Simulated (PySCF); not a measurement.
C4H5 (SMILES [CH]1[C@@H]2C[C@H]12), doublet, geometry from GFN2-xTB.

Here is a job for PySCF.
```python
from pyscf import gto, scf, cc

mol = gto.Mole()
mol.atom = '''
    C    -0.011048    1.152992    0.292681
    C     0.006069   -1.071617    0.362843
    C     0.777923    0.051757   -0.247030
    C    -0.775309    0.039481   -0.257303
    H    -0.016569    2.162854   -0.079261
    H    -0.000459   -1.149501    1.442906
    H     0.016990   -2.032726   -0.139902
    H     1.484404    0.003521   -1.055676
    H    -1.470182   -0.019829   -1.075216
'''
mol.basis = 'sto-3g'
mol.charge = 0
mol.spin = 1
mol.verbose = 4
mol.build()

mf = scf.UHF(mol)
mf.kernel()

mycc = cc.CCSD(mf)
mycc.kernel()
et = mycc.ccsd_t()
print('E(CCSD(T)) = %.10f' % (mycc.e_tot + et))
```

Problem. What does this run give for the SCF-reference Mulliken (on the basis functions themselves) charges in atom order, coupled-cluster correlation energy (without the perturbative part), nuclear repulsion energy, number of basis functions, total energy, SCF-reference HOMO energy?

Solution. 
```json
{
 "SCF-reference Mulliken (on the basis functions themselves) charges in atom order": "C1 -0.04, C2 -0.10, C3 -0.11, C4 -0.11, H5 0.06, H6 0.07, H7 0.07, H8 0.08, H9 0.08",
 "coupled-cluster correlation energy (without the perturbative part)": "-0.2582 Eh",
 "nuclear_repulsion_energy": "108.8980 Eh",
 "number_of_basis_functions": "25",
 "total_energy": "-152.6123 Eh",
 "SCF-reference HOMO energy": "-6.28 eV"
}
```

These values belong to the state on which the SCF converged, which isn't shown to be the lowest.
